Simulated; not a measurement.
Input (B3LYP-D3(BJ)/def2-TZVP):

Input:
```yaml
crystal:
  periodic: [false, false, false]
  atoms:
    - {symbol: B, position_ang: [-1.14843013, -0.20711146, -0.57074051]}
    - {symbol: H, position_ang: [-2.11309867, -0.00850657, 0.29779315]}
    - {symbol: H, position_ang: [-1.98906154, 0.74003706, -0.22342433]}
    - {symbol: H, position_ang: [-1.35046174, -0.84431374, -1.53393370]}
    - {symbol: O, position_ang: [1.23993208, 0.13546234, 0.48961728]}
    - {symbol: C, position_ang: [0.21255265, 0.01077363, 0.06605486]}
basis:
  gaussian:
    orbitals: def2-TZVP
hamiltonian:
  xc: b3lyp
  dispersion: d3bj
total_charge: 1
magnetization: {spin_polarized: true, initial_magnetization: 1}
phonons: {temperatures: {t_min: 298.15, t_max: 298.15, t_step: 100}}
```

Output:

```
Functional definition: B3LYP
integrals: 0.02 GiB planned
632 factors; their error is unknown
mean field: 0.35 GiB planned
mean field evaluation 1: about -3790.1310 eV, gradient 5.1e1 eV
mean field evaluation 2: about -3722.3243 eV, gradient 1.2e2 eV
mean field evaluation 4: about -3799.4391 eV, gradient 7.3e0 eV
mean field evaluation 8: about -3799.8177 eV, gradient 6.6e-2 eV
mean field evaluation 16: about -3799.8220 eV, gradient 1.6e-4 eV
mean field -3799.82195593 eV, -139.6408812686 hartree, gradient 4.7e-5 eV, S^2 0.753182; 0 other end points of the search recorded, 0 dependent functions left out
the calculation of the forces begins
reference -3799.82215949 eV, -139.6408887492 hartree; 11, 10 occupied and 100, 101 virtual orbitals, 632 factors
these checks for a lower state are left out or cut short: stability, starts, cluster_reference, orbital_swaps, neighbouring_geometries, increment
integrals: 0.02 GiB planned
632 factors; their error is unknown
mean field: 0.35 GiB planned
mean field -3799.82187000 eV, -139.6408781106 hartree, gradient 1.7e-6 eV, S^2 0.753188; 0 other end points of the search recorded, 0 dependent functions left out
the calculation of the forces begins
reference -3799.82207362 eV, -139.6408855936 hartree; 11, 10 occupied and 100, 101 virtual orbitals, 632 factors
these checks for a lower state are left out or cut short: stability, starts, cluster_reference, orbital_swaps, neighbouring_geometries, increment
integrals: 0.02 GiB planned
632 factors; their error is unknown
mean field: 0.35 GiB planned
mean field evaluation 32: about -3799.8218 eV, gradient 2.0e-6 eV
mean field -3799.82177895 eV, -139.6408747646 hartree, gradient 2.0e-6 eV, S^2 0.753177; 0 other end points of the search recorded, 0 dependent functions left out
the calculation of the forces begins
reference -3799.82198244 eV, -139.6408822428 hartree; 11, 10 occupied and 100, 101 virtual orbitals, 632 factors
these checks for a lower state are left out or cut short: stability, starts, cluster_reference, orbital_swaps, neighbouring_geometries, increment
integrals: 0.02 GiB planned
632 factors; their error is unknown
mean field: 0.35 GiB planned
mean field -3799.82184693 eV, -139.6408772628 hartree, gradient 2.1e-6 eV, S^2 0.753189; 0 other end points of the search recorded, 0 dependent functions left out
the calculation of the forces begins
reference -3799.82205049 eV, -139.6408847435 hartree; 11, 10 occupied and 100, 101 virtual orbitals, 632 factors
these checks for a lower state are left out or cut short: stability, starts, cluster_reference, orbital_swaps, neighbouring_geometries, increment
integrals: 0.02 GiB planned
632 factors; their error is unknown
mean field: 0.35 GiB planned
mean field -3799.82195138 eV, -139.6408811014 hartree, gradient 2.3e-6 eV, S^2 0.753176; 0 other end points of the search recorded, 0 dependent functions left out
the calculation of the forces begins
reference -3799.82215493 eV, -139.6408885819 hartree; 11, 10 occupied and 100, 101 virtual orbitals, 632 factors
these checks for a lower state are left out or cut short: stability, starts, cluster_reference, orbital_swaps, neighbouring_geometries, increment
integrals: 0.02 GiB planned
632 factors; their error is unknown
mean field: 0.35 GiB planned
mean field -3799.82195200 eV, -139.6408811242 hartree, gradient 2.3e-6 eV, S^2 0.753183; 0 other end points of the search recorded, 0 dependent functions left out
the calculation of the forces begins
reference -3799.82215554 eV, -139.6408886040 hartree; 11, 10 occupied and 100, 101 virtual orbitals, 632 factors
these checks for a lower state are left out or cut short: stability, starts, cluster_reference, orbital_swaps, neighbouring_geometries, increment
integrals: 0.02 GiB planned
[...]
mean field -3799.82192868 eV, -139.6408802672 hartree, gradient 2.0e-6 eV, S^2 0.753178; 0 other end points of the search recorded, 0 dependent functions left out
the calculation of the forces begins
reference -3799.82213224 eV, -139.6408877480 hartree; 11, 10 occupied and 100, 101 virtual orbitals, 632 factors
these checks for a lower state are left out or cut short: stability, starts, cluster_reference, orbital_swaps, neighbouring_geometries, increment
integrals: 0.02 GiB planned
632 factors; their error is unknown
mean field: 0.35 GiB planned
mean field -3799.82188817 eV, -139.6408787786 hartree, gradient 1.7e-6 eV, S^2 0.753181; 0 other end points of the search recorded, 0 dependent functions left out
the calculation of the forces begins
reference -3799.82209174 eV, -139.6408862594 hartree; 11, 10 occupied and 100, 101 virtual orbitals, 632 factors
these checks for a lower state are left out or cut short: stability, starts, cluster_reference, orbital_swaps, neighbouring_geometries, increment
integrals: 0.02 GiB planned
632 factors; their error is unknown
mean field: 0.35 GiB planned
mean field -3799.82196522 eV, -139.6408816102 hartree, gradient 2.2e-6 eV, S^2 0.753184; 0 other end points of the search recorded, 0 dependent functions left out
the calculation of the forces begins
reference -3799.82216878 eV, -139.6408890906 hartree; 11, 10 occupied and 100, 101 virtual orbitals, 632 factors
these checks for a lower state are left out or cut short: stability, starts, cluster_reference, orbital_swaps, neighbouring_geometries, increment
integrals: 0.02 GiB planned
632 factors; their error is unknown
mean field: 0.35 GiB planned
mean field -3799.82187032 eV, -139.6408781224 hartree, gradient 1.7e-6 eV, S^2 0.753177; 0 other end points of the search recorded, 0 dependent functions left out
the calculation of the forces begins
reference -3799.82207380 eV, -139.6408856001 hartree; 11, 10 occupied and 100, 101 virtual orbitals, 632 factors
these checks for a lower state are left out or cut short: stability, starts, cluster_reference, orbital_swaps, neighbouring_geometries, increment
integrals: 0.02 GiB planned
632 factors; their error is unknown
mean field: 0.35 GiB planned
mean field -3799.82188166 eV, -139.6408785393 hartree, gradient 1.6e-6 eV, S^2 0.753187; 0 other end points of the search recorded, 0 dependent functions left out
the calculation of the forces begins
reference -3799.82208530 eV, -139.6408860228 hartree; 11, 10 occupied and 100, 101 virtual orbitals, 632 factors
these checks for a lower state are left out or cut short: stability, starts, cluster_reference, orbital_swaps, neighbouring_geometries, increment
integrals: 0.02 GiB planned
632 factors; their error is unknown
mean field: 0.35 GiB planned
mean field evaluation 96: about -3799.8176 eV, gradient 1.7e-1 eV
mean field -3799.82194522 eV, -139.6408808749 hartree, gradient 1.2e-6 eV, S^2 0.753182; 0 other end points of the search recorded, 0 dependent functions left out
the calculation of the forces begins
reference -3799.82214876 eV, -139.6408883549 hartree; 11, 10 occupied and 100, 101 virtual orbitals, 632 factors
these checks for a lower state are left out or cut short: stability, starts, cluster_reference, orbital_swaps, neighbouring_geometries, increment
integrals: 0.02 GiB planned
632 factors; their error is unknown
mean field: 0.35 GiB planned
mean field -3799.82195385 eV, -139.6408811922 hartree, gradient 2.3e-6 eV, S^2 0.753183; 0 other end points of the search recorded, 0 dependent functions left out
the calculation of the forces begins
reference -3799.82215742 eV, -139.6408886734 hartree; 11, 10 occupied and 100, 101 virtual orbitals, 632 factors
these checks for a lower state are left out or cut short: stability, starts, cluster_reference, orbital_swaps, neighbouring_geometries, increment
integrals: 0.02 GiB planned
632 factors; their error is unknown
mean field: 0.35 GiB planned
mean field -3799.82190389 eV, -139.6408793560 hartree, gradient 1.6e-6 eV, S^2 0.753192; 0 other end points of the search recorded, 0 dependent functions left out
the calculation of the forces begins
reference -3799.82210747 eV, -139.6408868375 hartree; 11, 10 occupied and 100, 101 virtual orbitals, 632 factors
these checks for a lower state are left out or cut short: stability, starts, cluster_reference, orbital_swaps, neighbouring_geometries, increment
integrals: 0.02 GiB planned
632 factors; their error is unknown
mean field: 0.35 GiB planned
mean field -3799.82188437 eV, -139.6408786388 hartree, gradient 1.9e-6 eV, S^2 0.753172; 0 other end points of the search recorded, 0 dependent functions left out
the calculation of the forces begins
reference -3799.82208790 eV, -139.6408861186 hartree; 11, 10 occupied and 100, 101 virtual orbitals, 632 factors
these checks for a lower state are left out or cut short: stability, starts, cluster_reference, orbital_swaps, neighbouring_geometries, increment
integrals: 0.02 GiB planned
632 factors; their error is unknown
mean field: 0.35 GiB planned
mean field evaluation 128: about -3799.8218 eV, gradient 2.4e-6 eV
mean field -3799.82180099 eV, -139.6408755745 hartree, gradient 2.4e-6 eV, S^2 0.753200; 0 other end points of the search recorded, 0 dependent functions left out
the calculation of the forces begins
reference -3799.82200458 eV, -139.6408830564 hartree; 11, 10 occupied and 100, 101 virtual orbitals, 632 factors
these checks for a lower state are left out or cut short: stability, starts, cluster_reference, orbital_swaps, neighbouring_geometries, increment
integrals: 0.02 GiB planned
632 factors; their error is unknown
mean field: 0.35 GiB planned
mean field -3799.82175948 eV, -139.6408740493 hartree, gradient 2.9e-6 eV, S^2 0.753165; 0 other end points of the search recorded, 0 dependent functions left out
the calculation of the forces begins
reference -3799.82196301 eV, -139.6408815287 hartree; 11, 10 occupied and 100, 101 virtual orbitals, 632 factors
these checks for a lower state are left out or cut short: stability, starts, cluster_reference, orbital_swaps, neighbouring_geometries, increment
integrals: 0.02 GiB planned
632 factors; their error is unknown
mean field: 0.35 GiB planned
mean field -3799.82186730 eV, -139.6408780116 hartree, gradient 2.9e-6 eV, S^2 0.753170; 0 other end points of the search recorded, 0 dependent functions left out
the calculation of the forces begins
reference -3799.82207085 eV, -139.6408854917 hartree; 11, 10 occupied and 100, 101 virtual orbitals, 632 factors
these checks for a lower state are left out or cut short: stability, starts, cluster_reference, orbital_swaps, neighbouring_geometries, increment
integrals: 0.02 GiB planned
632 factors; their error is unknown
mean field: 0.35 GiB planned
mean field -3799.82186118 eV, -139.6408777867 hartree, gradient 2.6e-6 eV, S^2 0.753195; 0 other end points of the search recorded, 0 dependent functions left out
the calculation of the forces begins
reference -3799.82206476 eV, -139.6408852679 hartree; 11, 10 occupied and 100, 101 virtual orbitals, 632 factors
these checks for a lower state are left out or cut short: stability, starts, cluster_reference, orbital_swaps, neighbouring_geometries, increment
integrals: 0.02 GiB planned
632 factors; their error is unknown
mean field: 0.35 GiB planned
mean field -3799.82176039 eV, -139.6408740826 hartree, gradient 2.0e-6 eV, S^2 0.753159; 0 other end points of the search recorded, 0 dependent functions left out
the calculation of the forces begins
reference -3799.82196396 eV, -139.6408815636 hartree; 11, 10 occupied and 100, 101 virtual orbitals, 632 factors
these checks for a lower state are left out or cut short: stability, starts, cluster_reference, orbital_swaps, neighbouring_geometries, increment
integrals: 0.02 GiB planned
632 factors; their error is unknown
mean field: 0.35 GiB planned
mean field evaluation 160: about -3799.8217 eV, gradient 2.0e-3 eV
mean field -3799.82173678 eV, -139.6408732151 hartree, gradient 2.5e-6 eV, S^2 0.753206; 0 other end points of the search recorded, 0 dependent functions left out
the calculation of the forces begins
reference -3799.82194033 eV, -139.6408806954 hartree; 11, 10 occupied and 100, 101 virtual orbitals, 632 factors
Total energy: -3799.94493751 eV, -139.6454007584 hartree
Atom 0 at    -1.148430    -0.207111    -0.570741 Å, force    -0.000898     0.000707     0.000802 eV/Å
Atom 1 at    -2.113099    -0.008507     0.297793 Å, force     0.000427     0.000958    -0.000809 eV/Å
Atom 2 at    -1.989062     0.740037    -0.223424 Å, force     0.000078    -0.001148     0.000657 eV/Å
Atom 3 at    -1.350462    -0.844314    -1.533934 Å, force     0.000370    -0.000284    -0.000320 eV/Å
Atom 4 at     1.239932     0.135462     0.489617 Å, force    -0.001103     0.000008    -0.000251 eV/Å
Atom 5 at     0.212553     0.010774     0.066055 Å, force     0.001125    -0.000241    -0.000079 eV/Å
Dipole moment:    -0.903222     0.106222    -0.062394 e Å
Vibrations: 327.05 376.85 526.64 712.18 736.86 832.30 1004.46 1415.47 1962.85 2285.99 2494.29 2792.43 cm⁻¹, zero-point energy 0.958855 eV
```
